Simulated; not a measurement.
The numbers below are computed, except where a source is named.
Task: Successive ionisation energies (eV) of one element, from differences of total energies of ions in their ground configurations, starting at charge 0: 7.953, 17.803, 29.792, 39.065, 51.577, 64.110, 77.146, 90.608, 159.96. Level of theory: scalar-relativistic Kohn-Sham, PBE, spin-polarised, spherical densities, finite nucleus; open shells are filled with parallel spins first (spin-orbit coupling, left out, can overturn this in heavy ions); Fermi nuclear charge, rms radius 5.97 fm (estimated from 0.836 A^(1/3) + 0.57 fm) (a radial shooting solver on a logarithmic mesh with Libxc functionals). Which element is it?

Result: Hassium (Z = 108). The first species listed is Hs in [Rn] 5f14 6d6 7s2, the last Hs8+ in [Rn] 5f14.

Time and hardware: 10 timed runs behind this took 0.35 to 3.8 s of wall time each (median 0.44 s), on one thread (processor not recorded).
